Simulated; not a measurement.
C4+, 2 electrons, occupied as [He] (the NIST ground configuration).

Method: scalar-relativistic Kohn-Sham, LB94 model potential, spin-polarised, spherical densities, finite nucleus; Fermi nuclear charge, rms radius 2.4702 fm; computed with a radial shooting solver on a logarithmic mesh with Libxc functionals.

Energy parts (eV):
part                 energy
kinetic             875.106
electron-nucleus  -1851.649
Hartree             191.136
(The LB94 potential has no energy functional, so no total or exchange-correlation energy is given.)

Orbitals (lengths in bohr, moments of r in powers of bohr; r(max) is where P^2 peaks):
orbital  occ.  eigenvalue (eV)  r(max)
1s          2        -382.1287  0.1742
2s          0         -85.3537  0.9885
2p          0         -80.5449  0.8003

The highest occupied level is 1s at -382.13 eV. Summed over all electrons, <r^2> = 0.1935 bohr^2, which gives a Langevin (diamagnetic) susceptibility term of -0.153 x 10^-6 cm^3/mol. The electron density at the nucleus is 124.1 e/bohr^3 (large components only).

Time and hardware: the run behind this took 0.37 s of wall time on one thread (processor not recorded).
